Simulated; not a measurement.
Radius at which the density falls to 0.001 e/bohr^3 (bohr) across the periodic table, neutral atoms in their NIST ground configurations, period by period with the f blocks last; some elements are not shown. Calculated with a radial shooting solver on a logarithmic mesh with Libxc functionals: scalar-relativistic Kohn-Sham, r2SCAN, spin-unpolarised, spherical densities, finite nucleus; meta-GGA in the generalised Kohn-Sham scheme; Fermi nuclear charge, rms radius of each element as measured or else 0.836 A^(1/3) + 0.57 fm.

He 2.53
Li 4.19  Be 4.15  B 3.91  C 3.67  N 3.45  O 3.26  F 3.09  Ne 2.94
Mg 4.55  Al 4.57  Si 4.45  P 4.26  S 4.07  Cl 3.89  Ar 3.72
K 4.36  Ca 5.13  Sc 5.01  Ti 4.88  V 4.76  Cr 4.51  Mn 4.56  Fe 4.47  Co 4.39  Ni 4.32  Cu 4.10  Zn 4.19  Ga 4.41  Ge 4.45  As 4.38  Se 4.26  Br 4.13  Kr 4.01
Rb 4.45  Sr 5.31  Zr 5.12  Nb 4.85  Mo 4.72  Tc 4.77  Ru 4.51  Rh 4.41  Pd 4.05  Ag 4.25  Cd 4.39  In 4.64  Sn 4.73  Sb 4.70  Te 4.61  I 4.50  Xe 4.39
Cs 4.63  Ba 5.56  Lu 5.10  Hf 5.01  Ta 4.91  W 4.80  Re 4.70  Os 4.60  Ir 4.52  Pt 4.34  Au 4.26  Hg 4.29  Tl 4.58  Pb 4.75  Bi 4.77  Po 4.72  At 4.64  Rn 4.55
Fr 4.83  Ra 5.55  Lr 5.33  Rf 5.00  Db 4.91  Sg 4.81  Bh 4.71  Hs 4.61
La 5.53  Ce 5.49  Pr 5.45  Nd 5.41  Pm 5.37  Sm 5.34  Eu 5.30  Gd 5.28  Tb 5.24  Dy 5.21  Ho 5.18  Er 5.15  Tm 5.12  Yb 5.09
Ac 5.59  Th 5.50  Pa 5.46  U 5.41  Np 5.36  Pu 5.28  Am 5.24  Cm 5.25  Bk 5.16  Cf 5.12  Es 5.09  Fm 5.06  Md 5.03  No 4.99

Timing: 105 timed runs behind this took 0.06 to 6 s of wall time each (median 0.17 s), on one thread (processor not recorded).
